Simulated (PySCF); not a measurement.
Dipole response of Ra(49+) (radium, charge +49)

[Kr] 4d3, high-spin 4F determinant. Calculation: PySCF 2.14, in an even-tempered Gaussian basis (18 s from 6.1 bohr⁻², ratio 2.5; 14 p from 8 bohr⁻², ratio 2.5; 8 d from 8 bohr⁻², ratio 2.5; 4 f from 34 bohr⁻², ratio 2.7; 3 g from 51 bohr⁻², ratio 2.7); the spin-free X2C one-electron Hamiltonian (Gaussian nucleus). Coupled (time-dependent) response in atomic units; α is the mean over directions.

| method | mean α (bohr³) | C₆ (like pair) | S(−4) |
| --- | --- | --- | --- |
| UHF | 0.01744 | 0.003962 | 8.534e-05 |

S(−4) is the Cauchy moment in α(ω) = α(0) + S(−4) ω² + …

Spin-orbit coupling is absent.

α(iu) at UHF:

| u (hartree) | α(iu) (bohr³) |
| --- | --- |
| 0 | 0.01744 |
| 2.00 | 0.01711 |
| 4.00 | 0.01620 |
| 8.00 | 0.01349 |
| 12.0 | 0.01079 |
| 16.0 | 0.008657 |
| 20.0 | 0.007090 |
| 30.0 | 0.004742 |
| 40.0 | 0.003518 |
| 60.0 | 0.002294 |
| 100 | 0.001310 |

A single London oscillator, α(iu) = α/(1 + u²/ω²), gives C₆ = (3/4) ω α². Matching the computed C₆ needs ω = 4 × 0.003962 / (3 × 0.01744²) = 17.4 hartree.

For an ion, C₆ is the dispersion term alone; charge-induced terms of lower order in 1/R come first.

Spin-orbit coupling is strong in this species (close to jj coupling), so the high-spin LS determinant is a model state, not a physical level.
